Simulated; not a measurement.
Results of a calculation; reference values are marked as such.
The americium ion Am62+, configuration [Ar] 3d10 4s2 4p3.

Level of theory: scalar-relativistic Kohn-Sham, r2SCAN, spin-polarised, spherical densities, finite nucleus; open shells are filled with parallel spins first (spin-orbit coupling, left out, can overturn this in heavy ions); meta-GGA in the generalised Kohn-Sham scheme; Fermi nuclear charge, rms radius 5.9048 fm (a radial shooting solver on a logarithmic mesh with Libxc functionals).

Energy parts (eV):
total: -737442.38
kinetic: 893854.99
electron-nucleus: -1741342.31
Hartree: 119551.96
exchange-correlation: -9507.01

Orbitals (lengths in bohr, moments of r in powers of bohr):
| orbital | occ. | eigenvalue (eV) | <1/r> |
|---|---|---|---|
| 1s up | 1 | -129349.7 | 130.0 |
| 1s down | 1 | -129342.2 | 130.0 |
| 2s up | 1 | -27565.03 | 30.74 |
| 2s down | 1 | -27563.16 | 30.74 |
| 2p up | 3 | -23323.58 | 25.22 |
| 2p down | 3 | -23319.05 | 25.21 |
| 3s up | 1 | -9674.107 | 11.50 |
| 3s down | 1 | -9670.090 | 11.50 |
| 3p up | 3 | -8486.945 | 9.969 |
| 3p down | 3 | -8482.030 | 9.967 |
| 3d up | 5 | -7544.356 | 9.200 |
| 3d down | 5 | -7539.132 | 9.202 |
| 4s up | 1 | -4717.648 | 5.597 |
| 4s down | 1 | -4687.726 | 5.608 |
| 4p up | 3 | -4272.703 | 5.029 |
| 4p down | 0 | -4242.632 | 5.034 |
| 4d up | 0 | -3893.523 | 4.689 |
| 4d down | 0 | -3865.770 | 4.705 |
| 5s up | 0 | -2758.291 | 3.331 |
| 5s down | 0 | -2719.982 | 3.395 |

The highest occupied level is 4p up at -4272.7 eV. Summed over all electrons, <r^2> = 0.8576 bohr^2, which gives a Langevin (diamagnetic) susceptibility term of -0.679 x 10^-6 cm^3/mol. The electron density at the nucleus is 8.76e+06 e/bohr^3 (large components only). For comparison, the ionisation energy in NIST's Atomic Spectra Database is 4191 eV (theoretical). In exact Kohn-Sham theory the highest level is minus the ionisation energy; the functional's error, spin-orbit coupling or QED terms that a run lacks, the filling of open shells and the uncertainty of a tabulated value can all part the two. The spin density at the nucleus is -166.8 e/bohr^3 (1s -283.4, 2s 142.4, 3s 205.7, 4s -231.5). Spin moment in Bohr magnetons: 3.

Cost: the calculation behind this took 0.17 s of wall time on one thread (processor not recorded).
